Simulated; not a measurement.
Species: hydrogen bromide with 1 H2O, sum formula H$_{3}$OBr, net charge 0, singlet state. 
Geometry from a B3LYP-D3(BJ)/def2-TZVP optimisation:
```
O
H 1 0.9639
H 1 0.9639 2 106.03
H 1 1.8713 2 111.85 3 122.18
Br 4 1.4479 2 155.96 1 171.84
```

Computed values are from the program. Cores are frozen in the correlated levels unless marked. Open shells are spin-unrestricted. Spin-orbit coupling is left out. Frozen are the shells of the preceding noble gas and the d and f shells that filled before the atom's block. Non-relativistic. CBS marks a two-point X^-3 extrapolation of the correlation energy; Hartree-Fock from the larger set. [CCSD(T)-MP2]/basis is that difference in the basis named.

```yaml
atomisation energy De: 1385.9 kJ/mol at CCSD(T)/CBS(cc-pVTZ,cc-pVQZ)
vertical ionisation energy (to the doublet): 11.03 eV at RI-MP2/CBS(aug-cc-pVTZ,aug-cc-pVQZ)+[CCSD(T)-MP2]/aug-cc-pVTZ
total_energy: -2649.6654 Eh at CCSD(T)/CBS(cc-pVTZ,cc-pVQZ)
dipole_moment: 3.44 D at CCSD(T)/aug-cc-pVDZ
T1 diagnostic: 0.008 at CCSD/def2-QZVPP
```
